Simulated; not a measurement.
Reactions of `CCCC(C)CCC`.

Program: an electronic-structure code. Geometries: PBE0-D4/def2-TZVP. ΔE: electronic, gas phase. CCSD(T)/CBS adds triple-zeta CCSD(T) − MP2 to the extrapolated MP2 energy (def2 sets, frozen cores). For Br, Ga, Mg outer-core shells are correlated without core-valence functions, which leaves a few kJ/mol of doubt a bond. Scalar relativity is left out up to krypton. Each species was taken in one conformer, which may not be the lowest. Close contacts that the SMILES don't draw, and that count in the energies: H···Al 1.95 Å in `CB[NH][AlH2]`.

(1) Order these by ΔE at CCSD(T)/CBS, lowest first. (Estimate.)
A. `CCCC(C)CCC` + `NCS` → `CCNCS` + `CCCC(C)C`
B. `CCCC(C)CCC` + `CCC` → `CCCC(C)C` + `CCCCC`
C. `CCCC(C)CCC` + `[OH][Mg][SH]` → `C[S][Mg][OH]` + `CCCC(C)CC`
D. `CCCC(C)CCC` + `[OH][Ga]([Br])[O][SiH3]` → `C[O][Ga]([Br])[O][SiH3]` + `CCCCCCC`
E. `CCCC(C)CCC` + `CB[NH][AlH2]` → `CB[NH][AlH][CH3]` + `CCCC(C)CC`

Largest T1 diagnostic: 0.012, for `C[O][Ga]([Br])[O][SiH3]`.

## Answers

(1) E (-11.3 kcal/mol), B (+0.1 kcal/mol), A (+3.6 kcal/mol), C (+7.8 kcal/mol), D (+15.4 kcal/mol).

Wall-clock times of runs on species here: PBE0-D4/def2-TZVP vibrational analysis (7 runs), 24 s to 2.8 min each. They ran on 2 to 4 threads of AMD EPYC 7R13 or Arm Neoverse V2 (where recorded), plus one NVIDIA H100 GPU for one of the runs. Some shared hosts and GPUs; development build.
